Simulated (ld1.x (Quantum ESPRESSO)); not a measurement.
Pseudopotential generation for No: PAW, PBE, scalar-relativistic.

ld1.x (Quantum ESPRESSO) 7.5 was run on this input:

```
&input
   title='No', zed=102., rel=1, dft='PBE', iswitch=3,
   config='[Rn] 5f14 6d0 7s0 7p0',
   nld=3, rlderiv=2.60, eminld=-8.0, emaxld=5.0, deld=0.04
 /
 &inputp
   pseudotype=3, lpaw=.true., tm=.true., lloc=-1, rcloc=2.25,
   nlcc=.true., new_core_ps=.true.,
   which_augfun='BESSEL', rmatch_augfun=0.40,
   file_pseudopw='No.UPF', file_wfcaegen='ae.wfc', file_wfcncgen='nc.wfc', file_beta='beta', file_chi='chi', file_wfcusgen='us.wfc'
 /
6
6S  1  0   2.00   0.00  1.55  1.90  0.0
7S  2  0   0.00   0.00  1.55  1.90  0.0
6P  2  1   6.00   0.00  0.50  0.65  0.0
7P  3  1   0.00   0.00  0.50  0.65  0.0
6D  3  2   0.00   0.00  2.05  2.40  0.0
6D  3  2   0.00   0.75  2.05  2.40  0.0
 &test
   configts(1)='6s2 6p6 6d0 7s0 7p0'
 /
```

Command:

```bash
ld1.x < No.in > No.out
```

Resulting log (shortened: banner, matrices, multipoles, cross overlaps and the repeated all-electron block are left out):

```
[... start of the log left out ...]
     s(6P/6P) =  1.000000  <r> =   1.5513  <r2> =    2.7171  r(max) =   1.3499
     s(5F/5F) =  1.000000  <r> =   1.0476  <r2> =    1.3568  r(max) =   0.7886
     s(6D/6D) =  1.000000  <r> =   2.6315  <r2> =    8.0532  r(max) =   2.0648
     s(7S/7S) =  1.000000  <r> =   3.1321  <r2> =   10.9361  r(max) =   2.7872
     s(7P/7P) =  1.000000  <r> =   4.1760  <r2> =   19.4762  r(max) =   3.7623

     ------------------------ End of All-electron run ------------------------

     --------------------- Generating PAW atomic setup --------------------

      Generating local potential from pseudized AE potential:
      Matching radius rcloc =   2.2500

      Local pseudo, rcloc= 2.226 Estimated cut-off energy=     4.77 Ry

      Computing core charge for nlcc:

       r > 1.15 : true rho core
      Core charge pseudized with two Bessel functions
      Integrated core pseudo-charge :  32.58
      Wfc-us  6S rcutus= 1.916  Estimated cut-off energy=    15.15 Ry
      Wfc-us  7S rcutus= 1.916  Estimated cut-off energy=    30.37 Ry
      Wfc-us  6P rcutus= 0.654  Estimated cut-off energy=   227.47 Ry
      Wfc-us  7P rcutus= 0.654  Estimated cut-off energy=   233.75 Ry
      Wfc-us  6D rcutus= 2.399  Estimated cut-off energy=    19.57 Ry
      Wfc-us  6D rcutus= 2.399  Estimated cut-off energy=    27.21 Ry

     Required augmentation: BESSEL   radius:    0.400000
     Suggested rho cutoff for augmentation: 615.82 Ry

 %%%%%%%%%%%%%%%%%%%%%%%%%%%%%%%%%%%%%%%%%%%%%%%%%%%%%%%%%%%%%%%%%%%%%%%%%%%%%%
     Error in routine new_paw_hamiltonian (1):
     negative rho
 %%%%%%%%%%%%%%%%%%%%%%%%%%%%%%%%%%%%%%%%%%%%%%%%%%%%%%%%%%%%%%%%%%%%%%%%%%%%%%

     stopping ...
```

The run stopped because the spherical valence density built from the smooth waves and the augmentation charge turned negative at some radius.

The run took about 0.19 s on one core of a shared server CPU.
